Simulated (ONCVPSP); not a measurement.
Logarithmic derivatives: hydrogen, ONCV

ONCVPSP 4.0.1 input, shortened (lines: element, Z, core and valence counts, functional; n l f; lmax; l rc ep ncon nbas qcut; lloc lpopt rc5 dvloc0; l nproj debl; icmod fcfact rcfact), LDA (Perdew-Wang 92), scalar-relativistic:

```
  H 1.00    0    1  -001012      upf
    1    0    1.00
    1
    0    0.80    0.00    4    9    6.50
    1    0.65    0.11    4    7   14.50
    4    1    0.45    2.00
    0    2    1.60
    1    1    0.40
    0    0.00    0.00
```

The phase is arctan(r·R′/R) of the radial function R(r), unwrapped; energies in Ha, scanned from -2 to 5 Ha. A pole is an energy at which the radial function vanishes at the test radius. The pseudo phase is shifted by a multiple of π to meet the all-electron one at the reference energy, and phase errors are pseudo minus all-electron; the curves can meet again beyond the range given. Levels narrower than the energy grid can be missing from the lists of poles.

| channel | radius (bohr) | reference energy (Ha) | poles, all-electron | poles, pseudo | unbroken range about the reference energy with phases within 0.05 rad | phase error 1 Ha above the reference energy (rad) |
| --- | --- | --- | --- | --- | --- | --- |
| s | 0.81 | -0.23 | 4.64 | 4.64 | the whole range | -0.000 |
| p | 0.66 | 0.11 | none | none | the whole range | +0.000 |

Phases in the p channel:

```tsv
E (Ha)	all-electron	pseudo
-1.98	0.819	0.819
-1.80	0.804	0.804
-1.62	0.788	0.788
-1.44	0.772	0.772
-1.26	0.755	0.755
-1.08	0.738	0.738
-0.90	0.719	0.719
-0.72	0.700	0.700
-0.54	0.680	0.680
-0.36	0.659	0.659
-0.18	0.638	0.638
0.00	0.615	0.615
0.18	0.591	0.591
0.36	0.567	0.567
0.54	0.541	0.541
0.72	0.514	0.514
0.90	0.486	0.486
1.08	0.457	0.457
1.26	0.426	0.426
1.44	0.394	0.394
1.62	0.361	0.361
1.80	0.327	0.327
1.98	0.291	0.291
2.16	0.255	0.255
2.34	0.217	0.217
2.52	0.178	0.178
2.70	0.138	0.138
2.88	0.097	0.097
3.06	0.055	0.055
3.24	0.012	0.012
3.42	-0.031	-0.031
3.60	-0.075	-0.075
3.78	-0.119	-0.119
3.96	-0.164	-0.164
4.14	-0.208	-0.208
4.32	-0.252	-0.252
4.50	-0.296	-0.296
4.68	-0.339	-0.339
4.86	-0.382	-0.382
```

Timing: the ONCVPSP run behind this took 1.4 s of wall time on one thread (processor not recorded).
